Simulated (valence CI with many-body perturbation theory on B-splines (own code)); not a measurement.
**Sensitivity of CI+MBPT for Fm36+**

Computed by configuration interaction combined with many-body perturbation theory (CI+MBPT): four valence electrons over a frozen Dirac-Fock core [Kr] 4d10 4f14, radial functions for each j: 6 s, 6 p, 5 d, 3 f, 1 g, with the one-electron correlation potential Σ1 (screened to all orders), the two-electron term Σ2, the three-electron term Σ3, Breit, model QED; selected single and double excitations, second order for the rest, scaled by the run's own slope (own B-spline code, finite nucleus).

The last digits are not significant, and no measured levels were compared; by estimate large intervals hold to a few tenths of a per cent, small ones and those within an open d or f shell to about a per cent. The list stops below the first excitations out of the core.

The reference run has the lowest level (5s^2 5p1/2^2) J=0 and an ionisation energy of 1387.53 eV. Its largest variational space holds 6531 state functions.

Levels are named by their leading jj configuration (3d3/2^4 stands for four electrons in 3d with j = 3/2), which in mixed levels can hold well under half, so a name can repeat and another be missing.

Changed runs:
A. size limit of the variational space 10000 → 3000; averaging of valence orbitals over low configurations on → off; second order for the rest on → off
B. core polarisation of operators on → off; Breit term on → off; QED terms on → off
C. natural orbitals for correlation on → off
D. highest l in the core sums 6 → 2 (bad on purpose)

Excitation energies of the reference run in cm⁻¹, and shifts in cm⁻¹:

```csv
Level,Reference,A,B,C,D
(5s^2 5p1/2 5p3/2) J=1,972768,+10,+10499,-162,-6032
(5s^2 5p1/2 5p3/2) J=2,997031,+56,+10591,-79,-5463
(5s 5p1/2^2 5p3/2) J=2,1649250,+109,+12541,-193,-7576
(5s 5p1/2^2 5p3/2) J=1,1729690,+28,+12478,-47,-445
(5s^2 5p3/2^2) J=2,1989250,+50,+20982,-175,-11357
Ionisation energy (eV),1387.53,+0.00098,+2.56,-0.07,-2.58
```

Cost: 5 timed runs behind this took 27 to 69 s of wall time each (median 66 s), on one thread of Arm Neoverse V1. The hosts were shared with other jobs, which can slow a run.
